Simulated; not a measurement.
A search over several starts for the lowest SCF solution of cis-Ni(SCN)2(PH3)2 (C2H6N2NiP2S2) at the given spin, in a small basis.

```yaml
crystal:
  periodic: [false, false, false]
  atoms:
    - {symbol: Ni, position_ang: [0.279431, 0.296172, 0.010595]}
    - {symbol: S, position_ang: [2.539307, 0.317612, -0.199957]}
    - {symbol: C, position_ang: [2.174050, 0.263802, -1.847154]}
    - {symbol: N, position_ang: [1.909204, 0.195497, -2.999758]}
    - {symbol: S, position_ang: [0.165529, 2.543702, 0.306580]}
    - {symbol: C, position_ang: [0.074650, 2.110117, 1.935482]}
    - {symbol: N, position_ang: [-0.018982, 1.795743, 3.073797]}
    - {symbol: P, position_ang: [-1.861718, 0.413422, -0.095666]}
    - {symbol: H, position_ang: [-2.674425, -0.769343, -0.197317]}
    - {symbol: H, position_ang: [-2.415044, 1.144130, -1.191390]}
    - {symbol: H, position_ang: [-2.519822, 1.054151, 0.997730]}
    - {symbol: P, position_ang: [0.512607, -1.837961, 0.042364]}
    - {symbol: H, position_ang: [1.231446, -2.417176, -1.047030]}
    - {symbol: H, position_ang: [-0.625914, -2.717100, 0.065409]}
    - {symbol: H, position_ang: [1.229670, -2.392788, 1.146295]}
basis:
  gaussian: {orbitals: def2-SVP}
magnetization: {spin_polarized: true, initial_magnetization: 0}
hamiltonian: {xc: pbe0, dispersion: d4}
output: {orbitals: {seedname: orbitals}}
```

```sh
$ dft run in.yaml --threads 4 --pin off --events-out ev --progress --plain --max-ram 8704MiB
```

It prints (some lines left out):

```
Functional definition: PBE0
1866 factors; integrals over basis functions are off by at most 9.8e-4 eV
mean field evaluation 1: about -86377.7949 eV, gradient 6.5e1 eV
mean field evaluation 2: about -85718.1122 eV, gradient 3.1e2 eV
mean field evaluation 4: about -86388.7144 eV, gradient 3.9e1 eV
mean field evaluation 8: about -86391.4512 eV, gradient 3.4e1 eV
mean field evaluation 16: about -86394.7131 eV, gradient 2.3e-5 eV
mean field evaluation 32: about -86393.6036 eV, gradient 1.0e1 eV
mean field -86394.71312697 eV, -3174.9471469761 hartree, gradient 3.7e-6 eV, S^2 0.000000; 3 other end points of the search recorded, 0 dependent functions left out
reference -86394.71316763 eV, -3174.9471484704 hartree; 61, 61 occupied and 128, 128 virtual orbitals, 1866 factors
Total energy: -86395.34730782 eV, -3174.9704526927 hartree
```

Hardware: 4 threads of Intel Xeon Platinum 8259CL on a shared host. Wall time 37 s, peak host memory 1.1 GiB.
